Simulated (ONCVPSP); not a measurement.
PBE ONCV dataset for platinum, non-relativistic all-electron reference.

* Element: platinum
* Generator: ONCVPSP 4.0.1
* Type: optimised norm-conserving Vanderbilt (ONCV)
* Functional: PBE
* Relativity: non-relativistic
* Frozen core: [Xe] 4f14
* Valence charge: 10
* Reference configuration: 5d9 6s1
* Partial waves: 6s: rc 2.10 bohr, ncon 5, nbas 9, qcut 3.3 1/bohr, 2 projectors, debl 3.4 Ha; p scattering state at 0.08 Ha: rc 2.10 bohr, ncon 3, nbas 7, qcut 3.1 1/bohr, 2 projectors, debl 3.5 Ha; 5d: rc 2.35 bohr, ncon 3, nbas 8, qcut 7 1/bohr, 2 projectors, debl 0.4 Ha
* Local potential: polynomial inside 2.00 bohr (lpopt 3, dvloc0 3 Ha)
* Core correction: Teter function, parameters optimised by the program

Problem. Is a potential produced?

Solution. No. ONCVPSP 4.0.1 stopped with "optimize: ERROR ps0norm > uunorm, code will stop": the continuity conditions at rc already need more norm inside rc than the all-electron wave has, so norm conservation cannot be met. It happened in the s channel.

Cost: the ONCVPSP run behind this lasted 0.46 s of wall time on one thread (processor not recorded).
